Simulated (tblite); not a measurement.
Compound: C8H11P.
Numbering: `[CH2:1]=[CH:2][p:3]1[cH:4][cH:5][c:6]([CH3:7])[c:8]1[CH3:9]` (hydrogens: H10, H11 on C1; H12 on C2; H13 on C4; H14 on C5; H15, H16, H17 on C7; H18, H19, H20 on C9)

Cartesian coordinates in Å at the GFN2-xTB level; atoms count from 1:
```xyz
20
C8H11P angstrom
C      3.2513   -0.0384    0.2307
C      2.2315   -0.6701   -0.3260
P      0.9479    0.0996   -1.3593
C      0.7328    1.7316   -0.6274
C     -0.4370    1.8005    0.0321
C     -1.1553    0.5514    0.1374
C     -2.4411    0.4492    0.8931
C     -0.5250   -0.4831   -0.4655
C     -1.0003   -1.8967   -0.5241
H      4.0028   -0.5681    0.7949
H      3.3761    1.0281    0.1509
H      2.1329   -1.7469   -0.2551
H      1.3835    2.5655   -0.8296
H     -0.8257    2.7023    0.4815
H     -2.2504    0.1434    1.9228
H     -3.1001   -0.2894    0.4408
H     -2.9494    1.4106    0.9124
H     -1.1030   -2.3063    0.4814
H     -0.3011   -2.5155   -1.0836
H     -1.9754   -1.9571   -1.0103
```

Calculated harmonic vibrations of the isolated species, GFN2-xTB (tblite), most abundant isotopes, no scaling. Errors from tens to a few hundred cm⁻¹ against measured bands are possible. One conformer, not necessarily the lowest. The optimisation stopped once no atom felt more than 0.01 eV/Å.

Lowest wavenumbers of the output (negative numbers stand for imaginary wavenumbers):
```
mode    cm-1
  1     -37.4
  2      41.9
  3      94.4
  4     107.2
  5     125.5
  6     198.4
  7     247.1
  8     272.4
  9     317.3
 10     371.5
 11     420.5
 12     456.9
 13     541.0
 14     559.9
 15     600.9
```

Task: Is this structure a minimum?

Result: Not by this Hessian. 1 mode is imaginary beyond 20i (37i cm⁻¹), so at this level the point lies at or near a first-order saddle. The curvature is small, so loose convergence or finite differences may be the whole cause.

Task: Which atoms move in the imaginary mode?

Result: 37i: H15 (methyl hydrogen) 38 %, H16 (methyl hydrogen) 29 %, H17 (methyl hydrogen) 28 %. These are shares of the mass-weighted motion.

Task: What is the remedy?

Result: Step along that mode in both directions, optimise again with tighter thresholds and repeat the frequencies. The zero-point energy of this point (100.7 kcal/mol) counts the 53 real modes alone, and thermal corrections from it aren't those of a minimum.
